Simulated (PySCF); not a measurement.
Species: C₃H₆F₂GeSi.
SMILES: `FC(F)[SiH2]C#[C][GeH3]`

Vertical excitations from PySCF (density fitting, frozen core in the response, grid level 2 and gas phase unless stated; continuum runs use non-equilibrium linear response for the excitations) on a GFN2-xTB geometry. Reference run:

```csv
settings,"S1, eV (f)","S2, eV (f)","S3, eV (f)","S4, eV (f)","S5, eV (f)","S6, eV (f)","T1, eV (Tamm–Dancoff)",mean α (au)
"PBE0/def2-SVPD, full TDDFT, 6 singlets",5.70 (0.000),5.93 (0.007),5.93 (0.000),7.03 (0.324),7.18 (0.005),7.33 (0.005),4.65,95.4
```

Problem. What do these settings give: (1) KT3/aug-cc-pVDZ, grid level 3, TDA, 1 singlet; (2) B97-D/STO-3G, IEF-PCM cyclohexane, fitting basis def2-universal-jkfit, energy threshold 1e-08 Eh, full TDDFT, 1 singlet?

Solution. 
| settings | S1, eV (f) | S2, eV (f) | S3, eV (f) | S4, eV (f) | S5, eV (f) | S6, eV (f) | T1, eV (Tamm–Dancoff) | mean α (au) |
| --- | --- | --- | --- | --- | --- | --- | --- | --- |
| KT3/aug-cc-pVDZ, grid level 3, TDA, 1 singlet | 5.51 (0.000) | – | – | – | – | – | – | 99.5 |
| B97-D/STO-3G, IEF-PCM cyclohexane, fitting basis def2-universal-jkfit, energy threshold 1e-08 Eh, full TDDFT, 1 singlet | 6.06 (0.004) | – | – | – | – | – | 5.55 | 48.7 |

(1) S1 moves by -0.19 eV; functional, basis and response scheme change together, so the shift can't be laid on one. (2) S1 moves by +0.36 eV; functional, basis and environment change together, so the shift can't be laid on one. States are counted by energy in each run and needn't keep their character from row to row.

KT3 was designed for NMR shieldings or shifts; total energies of different functionals aren't comparable.

Problem. Give the leading configurations of S1 (H = HOMO, L = LUMO) and the HOMO–LUMO gap of each run.

Solution. 
```csv
settings,S1 configurations (weight),S1 (eV),orbital gap (eV),S1 − gap (eV)
"PBE0/def2-SVPD, full TDDFT, 6 singlets","H−1→L 0.60, H→L+1 0.33",5.70,7.44,-1.74
"KT3/aug-cc-pVDZ, grid level 3, TDA, 1 singlet","H→L+1 0.78, H−1→L 0.22",5.51,5.34,+0.17
"B97-D/STO-3G, IEF-PCM cyclohexane, fitting basis def2-universal-jkfit, energy threshold 1e-08 Eh, full TDDFT, 1 singlet",H→L+1 0.94,6.06,5.88,+0.18
```

The structure is a single GFN2-xTB conformer; no vibrational corrections. Relativistic effects, spin–orbit coupling among them, are left out although an element past zinc is present.

Conformer computed: `[F:1][CH:2]([F:3])[SiH2:4][C:5]#[C:6][GeH3:7]`: F1–C2–Si4–C5 -69°.

B97-D is run here without its empirical dispersion term; that term would change no orbital, density or response property at a fixed geometry.

Time and hardware: 3 timed runs behind this (inputs of 13 atoms) needed 5.8 to 52 s of wall time each, on one thread of Arm Neoverse V1. Among them: TDDFT B97-D/STO-3G, 5.8 s; TDDFT PBE0/def2-SVPD, 40 s. This isn't a like-for-like benchmark. The hosts were shared, so the times are rough.
